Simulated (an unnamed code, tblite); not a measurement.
Removing and adding an electron: Cu(en)F2 (C2H8CuF2N2). Charge 0, multiplicity 2. Geometry: r2SCAN-D4/def2-SVP. The unnamed code, gas phase; energy differences of separate SCF runs; the oxidised species is a singlet (the triplet lies 0.49 eV higher at PBE0-D4/def2-TZVP); the reduced species is a singlet (the triplet lies 0.14 eV higher at PBE0-D4/def2-TZVPD).

```xyz
15

Cu    0.0213    1.6727    0.2260
N     0.3159    0.2981   -1.3009
C     0.4742   -1.0419   -0.7370
C    -0.5020   -1.1872    0.4360
N    -0.3106   -0.0498    1.3351
H    -0.4504    0.3744   -1.9712
H     1.1397    0.7146   -1.7384
H     0.3214   -1.8537   -1.4710
H     1.5084   -1.1330   -0.3645
H    -1.5369   -1.1491    0.0566
H    -0.3730   -2.1685    0.9275
H     0.4559   -0.1740    1.9981
H    -1.1244    0.2568    1.8711
F    -0.6114    2.5492    1.6857
F     0.6719    2.8913   -0.9531
```

The xTB rows come from tblite. No other spin state of charge 0 was run.

Question: Estimate orbital energies and vertical ionisation energies and electron affinities at: GFN1-xTB; GFN2-xTB; PBE-D4/def2-TZVP; PBE0-D4/def2-TZVP; r2SCAN0-D4/def2-TZVP.

Answer: 
| level | −HOMO (eV) | vertical IE (eV) | −LUMO (eV) | vertical EA (eV) | HOMO–LUMO gap (eV) | IE − EA (eV) |
| --- | --- | --- | --- | --- | --- | --- |
| GFN1-xTB | – | 12.23 | – | 6.27 | – | 5.96 |
| GFN2-xTB | – | 12.52 | – | 5.12 | – | 7.40 |
| PBE-D4/def2-TZVP | 4.71 | 7.96 | 3.50 | – | 1.21 | – |
| PBE0-D4/def2-TZVP | 7.00 | 8.91 | 1.73 | – | 5.27 | – |
| r2SCAN0-D4/def2-TZVP | 7.37 | 9.22 | 1.33 | – | 6.05 | – |

Run but left out: PBE-D4/def2-TZVPD (charge -1 singlet: an occupied level 0.05 eV above an empty one); PBE0-D4/def2-TZVPD (charge -1 singlet: restricted singlet whose occupied levels cross empty ones at other levels, untested at these); r2SCAN0-D4/def2-TZVPD (charge -1 singlet: restricted singlet with a triplet 0.01 eV lower at the same geometry).   HOMO and LUMO are the levels of the spin that leaves or enters (xTB has no such levels and no spin-polarisation term). Other spin states of the ions may lie lower, which would lower the ionisation energy or raise the affinity. Raw xTB energy differences between charge states are shifted by several eV; the methods need an empirical correction for them.

Wall times with 15 atoms in the input: PBE-D4/def2-TZVP single point in the unnamed code (2 runs), 4.8 to 11 s each on 4 threads; PBE0-D4/def2-TZVP single point in the unnamed code (2 runs), 8.5 to 25 s each on 4 threads; r2SCAN0-D4/def2-TZVP single point in the unnamed code (2 runs), 14 to 35 s each on 4 threads. They ran on Arm Neoverse V1. The times give a sense of scale, and aren't a controlled comparison. The hosts were shared, and the unnamed code was a development build.
